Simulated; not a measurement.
Saddle point of CH6N2Si, closed shell (CH₆N₂Si ([NH][C]([NH2])[SiH3]) → CH₆N₂Si ([NH][C]([NH2])[SiH3]); bonds formed: H1–N5; bonds broken: H1–N2), PBE0-D4/def2-TZVP structure:

```tsv
atom	x (Å)	y (Å)	z (Å)
H1	-1.3343	-1.4269	0.8347
N2	-0.0122	-1.5350	0.5903
C3	-0.3070	-0.3173	0.1688
Si4	0.8923	0.9547	-0.5472
N5	-1.5998	-0.1830	0.3988
H6	0.7888	-2.0456	0.2452
H7	0.1511	1.9483	-1.3618
H8	1.5781	1.6386	0.5771
H9	1.8923	0.2481	-1.3854
H10	-2.0495	0.7184	0.4796
```

Energies are electronic, without zero-point energy. Barriers and step energies count from the start structure reached by relaxing down the imaginary mode; all methods use the PBE0-D4 structures, on which another method's saddle can fall below an end. Computed with an electronic-structure code (basis: def2-TZVPP, with def2-QZVPP for the basis limit); correlated methods freeze the cores. B3LYP uses VWN-RPA correlation. Extrapolation: Hartree–Fock as exp(−7.88 √X), correlation as X^−2.97.

| method | barrier (kJ/mol) | step energy (kJ/mol) |
| --- | --- | --- |
| SPW92 | 146.4 | 0.0 |
| PBE-D4 | 163.3 | 0.0 |
| BLYP-D4 | 174.3 | 0.0 |
| r2SCAN-D4 | 176.7 | 0.0 |
| B97M-V | 190.4 | 0.0 |
| PBE0-D4 | 181.2 | 0.0 |
| B3LYP-D4 | 187.5 | 0.0 |
| r2SCAN0-D4 | ? | 0.0 |
| BHLYP-D4 | ? | 0.0 |
| CAM-B3LYP-D4 | 190.7 | 0.0 |
| wB97X-V | 191.8 | 0.0 |
| wB97M-V | ? | 0.0 |
| B2PLYP | 185.6 | 0.0 |
| PBE-QIDH | 187.6 | 0.0 |
| RPA on PBE | 184.3 | 0.0 |
| HF | 244.6 | 0.0 |
| MP2 | 180.0 | 0.0 |
| CCSD | 200.5 | 0.0 |
| CCSD(T) | 189.0 | 0.0 |

Task: Fill in the withheld barriers. (Judge from chemistry; the value comes from the calculation.)

Result: The calculation gives: r2SCAN0-D4 189.0; wB97M-V 188.7; BHLYP-D4 209.0 kJ/mol. Each is the energy of the saddle less that of the start structure, by the same method.

For comparison, the barrier by CCSD(T) at an estimated basis limit (MP2 extrapolated from triple and quadruple zeta, plus CCSD(T) − MP2 in triple zeta) is 186.8 kJ/mol.

No T1 diagnostic of these runs exceeds 0.019.

Labels in which every atom is bracketed show which atoms are joined, not bond orders.

For scale, one of the runs: CCSD(T)/def2-TZVPP, 219 basis functions, launched by `dft run in.yaml --threads 4 --pin off --events-out ev --progress --plain --max-ram 9574MiB`. The run took 59 s on 4 CPU threads of an Arm Neoverse V1 (shared host), with 3.4 GiB of host memory at its peak.
